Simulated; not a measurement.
Results of a calculation; reference values are marked as such.
Task: The mean radii <r> (bohr) of the occupied orbitals of an atom or ion are listed with their occupations. Code: a radial shooting solver on a logarithmic mesh with Libxc functionals. Model: scalar-relativistic Kohn-Sham, BP86, spin-unpolarised, spherical densities, point nucleus.

| orbital | occ. | <r> |
|---|---|---|
| 1s | 2 | 0.01408 |
| 2s | 2 | 0.05916 |
| 2p | 6 | 0.05485 |
| 3s | 2 | 0.1515 |
| 3p | 6 | 0.1548 |
| 3d | 10 | 0.1403 |
| 4s | 2 | 0.3088 |
| 4p | 6 | 0.3239 |
| 4d | 7 | 0.3232 |

Name the element and its charge.

Result: Z = 90, thorium, charge +47: Th47+ in [Kr] 4d7. The 1s radius gives Z: for a bare nucleus <r> = (2 gamma + 1)/(2Z) with gamma = sqrt(1 - (Z/c)^2), 0.01393 bohr for Z = 90, and screening makes it slightly larger (0.01408 here). The occupations add up to 43, and the charge is Z minus that.

Timing: the run behind this needed 0.11 s on one thread of Arm Neoverse V2. The host was shared with other jobs, which can slow a run.
